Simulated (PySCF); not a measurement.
# Ionisation energy of Np⁷⁵⁺ by level of theory

Np⁷⁵⁺ [Ar] (1S) → Np⁷⁶⁺ [Ne] 3s2 3p5 (2P), as a difference of total energies. Computed with PySCF 2.14 in an even-tempered Gaussian basis (16 s from 26 bohr⁻², ratio 2.5; 13 p from 34 bohr⁻², ratio 2.5; 4 d from 130 bohr⁻², ratio 2.7; 4 f from 200 bohr⁻², ratio 2.7), with scalar relativity by spin-free X2C-1e. Correlated levels: outer shells: 1s2 frozen; virtual orbitals above 40 to 60 times the deepest correlated orbital energy dropped. The calculations carry no spin-orbit coupling.

```csv
method,ionisation energy (eV)
UHF,10291.7
LDA,10290.9
PBE,10292.5
PBE0,10292.8
r2SCAN,10294.6
TPSS,10293.0
r2SCANh,10294.5
MP2 (outer shells),10293.1
SCS-MP2 (outer shells),10292.9
```

A first-order spin-orbit estimate (lowest level to lowest level, LS coupling) adds -316.4 eV.

Breit and QED terms and the two-electron picture change are absent.

For comparison: 9970 ± 100 eV (theoretical estimate listed by NIST; NIST Atomic Spectra Database, ionization energies).
